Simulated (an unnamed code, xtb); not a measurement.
## A geometry optimisation of CClF3Si with r2SCAN-D4/def2-SVP

The starting geometry of this gas-phase singlet has its atoms placed at random.

```xyz
6

C     1.0878   -0.8167   -0.0083
Cl    0.0945   -1.9209   -0.9447
F     0.2474    0.8301    1.5510
F     1.3314    0.1112   -1.0432
F     0.2473    0.7059   -0.8434
Si   -1.4767   -0.4575    0.6688
```

**Question.** One run relaxed it with r2SCAN-D4/def2-SVP. What is a likely outcome?

**Answer.** It ends as a structure given below by its coordinates. Contacts that open: F4–F5 (1.25 → 3.31 Å). Contacts that close: C1–Si6 (2.68 → 1.83 Å), F3–Si6 (2.33 → 1.62 Å), F5–Si6 (2.57 → 1.62 Å).

The energy falls by 17.68 eV over 25 steps:

```tsv
step	E − E(last) (eV)
1	17.681
4	4.652
6	2.002
9	1.518
12	1.294
14	0.976
17	0.597
20	0.092
22	0.044
25	0.000
```

Final geometry (Å):

```csv
atom,x (Å),y (Å),z (Å)
C,0.8074,-0.7598,-0.5558
Cl,0.9106,-2.4279,-0.1189
F,-0.6272,0.0505,1.7604
F,1.2095,-0.5492,-1.7970
F,-0.2550,1.8595,-0.0717
Si,-0.5136,0.2790,0.1631
```

From the same start GFN2-xTB reaches the same bonding as this run.

From so rough a start the end depends on the optimiser's path, so another program may land elsewhere. The end wasn't checked by frequencies. Run with the unnamed code, 90 s on 1 thread of Intel(R) Xeon(R) Platinum 8259CL CPU @ 2.50GHz (Skylake/Cascade Lake), with other jobs on the host.
